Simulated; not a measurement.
Values are calculated unless marked as measured or tabulated.
All-electron atom: Mc in [Rn] 5f14 6d10 7s2 7p3 (a chosen configuration; the ground configuration is not known).

Code: a radial shooting solver on a logarithmic mesh with Libxc functionals. Model: scalar-relativistic Kohn-Sham, SOGGA, spin-unpolarised, spherical densities, point nucleus.

Energy parts (hartree):
part                        energy
total                  -50645.2188
kinetic                 70707.4616
electron-nucleus      -138408.9098
Hartree                 17766.0851
exchange-correlation     -709.8557

Orbitals (lengths in bohr, moments of r in powers of bohr):
orbital,occ.,eigenvalue (hartree),<r>
1s,2,-7685.415,0.009178
2s,2,-1587.902,0.03871
2p,6,-1154.030,0.04014
3s,2,-428.1391,0.1018
3p,6,-313.1974,0.1132
3d,10,-250.1869,0.1048
4s,2,-124.1403,0.2172
4p,6,-87.14374,0.2480
4d,10,-63.20906,0.2563
4f,14,-41.49229,0.2426
5s,2,-33.27487,0.4266
5p,6,-20.90810,0.5006
5d,10,-12.09568,0.5625
6s,2,-6.59098,0.8557
5f,14,-4.09912,0.6561
6p,6,-3.14788,1.077
6d,10,-0.79265,1.471
7s,2,-0.69249,2.035
7p,3,-0.15217,3.278

The highest occupied level is 7p at -4.141 eV. Summed over all electrons, <r^2> = 95.80 bohr^2, which gives a Langevin (diamagnetic) susceptibility term of -75.9 x 10^-6 cm^3/mol.

Time and hardware: the run behind this took 0.35 s of wall time on one thread (processor not recorded).
